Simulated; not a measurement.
Reactions of ClFH3NOSi (`N[Si](O)(F)Cl`).

Computed with an electronic-structure code on PBE0-D4/def2-TZVP structures; ΔE is electronic, products minus reactants. CCSD(T)/CBS is the MP2 limit (def2-TZVPP, def2-QZVPP) plus CCSD(T) − MP2 in def2-TZVPP, frozen cores. This one scheme is used for every species, atoms too. No spin–orbit coupling; open shells (•) take unrestricted orbitals. Spin–orbit coupling would lower the free atoms: a little for Cl, F, O, Si. For Br, Ge outer-core shells are correlated without core-valence functions, so the limit isn't a true one: a few kJ/mol of doubt a bond, and 10 to 20 or more in all where bonds break to atoms. Scalar relativity is left out up to krypton. Each species was taken in one conformer, which may not be the lowest.

(1) Order these by ΔE at CCSD(T)/CBS, lowest first. (Best estimate.)
A. `N[Si](O)(F)Cl` + H–F → `N[Si](F)(F)Cl` + H₂O
B. `N[Si](O)(F)Cl` + HCl → `N[Si](F)(Cl)Cl` + H₂O
C. `N[Si](O)(F)Cl` + `[NH2][Ge][Br]` → `O[Si](F)(Cl)Br` + `[NH2][Ge][NH2]`
D. `N[Si](O)(F)Cl` + `ClC1=NCC1` → `O[Si](F)(Cl)Cl` + `NC1=NCC1`
E. `N[Si](O)(F)Cl` + `BC[SiH2]O` → `N[Si](O)(O)F` + `BC[SiH2]Cl`
F. `N[Si](O)(F)Cl` → Cl• + F• + 3 H• + N• + O• + Si•
G. `N[Si](O)(F)Cl` + HBr → `N[Si](O)(Cl)Br` + H–F

Largest T1 diagnostic: 0.013, for `[NH2][Ge][NH2]`.

Answers

(1) D (-52.3 kJ/mol), A (-35.2 kJ/mol), E (-22.5 kJ/mol), B (+14.5 kJ/mol), G (+56.0 kJ/mol), C (+68.1 kJ/mol), F (+3135.8 kJ/mol).

Wall-clock times of runs on species here: PBE0-D4/def2-TZVP vibrational analysis (15 runs), 0.8 s to 2.9 min each. They ran on 2 to 4 threads of various AMD EPYC, Arm Neoverse and Intel Xeon processors (where recorded), plus one NVIDIA H100 GPU for one of the runs. Some shared hosts and GPUs; development build.
